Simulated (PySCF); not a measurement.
A GIAO shielding run with PySCF 2.14 (density fitting, scalar relativity only through the core potential, gas phase) on `[CH3][Ru+]1234(<-[C-]#[O+])(<-[C-]#[O+])<-[cH]5[cH]->1[cH]->2[cH-]->3[cH]->45`, C₈H₈O₂Ru:

```
$ OMP_NUM_THREADS=1 python probes_run.py task.json out

{"job": {"kind": "nmr", "xc": "B3LYP", "basis": {"default": "pcSseg-1", "Ru": "def2-TZVP"}, "pop": false}, "charge": 0, "multiplicity": 1}
Ru     0.069972     0.268004    -0.448786
C      1.283020     0.905003     1.357145
C      1.176894    -0.527893     1.361382
C     -0.196709    -0.858114     1.507955
C     -0.946977     0.346985     1.571388
C     -0.020686     1.441591     1.485902
H      2.207365     1.475531     1.282628
H      2.005370    -1.231241     1.300507
H     -0.611076    -1.864569     1.533373
H     -2.025372     0.425263     1.696292
H     -0.277420     2.499077     1.524444
C      1.373280     0.256522    -1.757112
O      2.200096     0.247614    -2.554996
C     -1.025335     1.307731    -1.511041
O     -1.717023     1.964376    -2.151875
C     -0.772765    -1.427405    -1.410323
H     -1.781187    -1.599138    -1.004593
H     -0.146045    -2.306280    -1.196177
H     -0.858153    -1.329627    -2.501512
```

Hardware: 1 thread of an Intel Xeon 6975P-C, shared host. The job also computes ring-centre shieldings.

Task: How large is the calculation?

Result: 88 electrons, 250 basis functions and 1337 auxiliary functions.

Task: How long does it take, and how much memory does it need?

Result: 50 s of wall time, with 17 SCF cycles and 5 response iterations; peak memory 1.4 GiB. Times on a shared host scatter by some tens of per cent.

Task: And these other runs on the same molecule and hardware: GIAO shielding at PBE0/pcSseg-1 (def2-TZVP on Ru)?

Result: PBE0/pcSseg-1 (def2-TZVP on Ru): 250 functions, 65 s.
